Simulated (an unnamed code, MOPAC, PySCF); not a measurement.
Singlet and triplet states: Al-XY, Y = H. All species are isolated molecules in the gas phase. Strings in code marks are SMILES.

Quantity: adiabatic spin-state energy, in eV. Coupled cluster starts from unrestricted HF for open shells and from restricted HF for singlets. Semi-empirical values (MOPAC) are differences of heats of formation. Levels without diffuse functions put anions too high.

Level 1: frozen-core CCSD(T)/aug-cc-pVDZ // B3LYP-D3(BJ)/def2-TZVPD (unnamed code)
Level 2: B3LYP-D3(BJ)/def2-TZVPD (PySCF)
Level 3: SVWN5/6-31G* // B3LYP-D3(BJ)/def2-TZVPD (PySCF)
Level 4: PM7 // B3LYP-D3(BJ)/def2-TZVPD (MOPAC)

```
species                                              level 1  level 2  level 3  level 4
---------------------------------------------------  -------  -------  -------  -------
`[F][AlH-]`: multiplicity 3 minus multiplicity 1        1.07     1.27     1.20    0.177
`O=[CH][AlH-]`: multiplicity 3 minus multiplicity 1     0.52     0.56     0.72    -2.15
`[AlH-][SH]`: multiplicity 3 minus multiplicity 1       1.09     1.17     1.11    0.317
```
